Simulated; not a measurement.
The numbers below are computed, except where a source is named.
Db IV, configuration [Xe] 4f14 5d10 5f14 6s1.75 6p6 6d2 7s0.25 (fractional occupations, a model configuration). Level of theory: scalar-relativistic Kohn-Sham, r2SCAN, spin-polarised, spherical densities, finite nucleus; open shells are filled with parallel spins first (spin-orbit coupling, left out, can overturn this in heavy ions); meta-GGA in the generalised Kohn-Sham scheme; Fermi nuclear charge, rms radius 5.96 fm (estimated from 0.836 A^(1/3) + 0.57 fm) (a radial shooting solver on a logarithmic mesh with Libxc functionals).

X-ray form factor f0, the Fourier transform of the density (f0(0) = 102):

sin(theta)/lambda (1/angstrom),f0 (electrons)
0.05,101.074
0.1,98.476
0.15,94.653
0.2,90.119
0.25,85.307
0.3,80.516
0.4,71.638
0.5,64.080
0.6,57.808
0.8,48.219
1,41.316
1.25,34.972
1.5,30.003
2,22.156

Time and hardware: the calculation behind this took 0.51 s of wall time on one thread (processor not recorded).
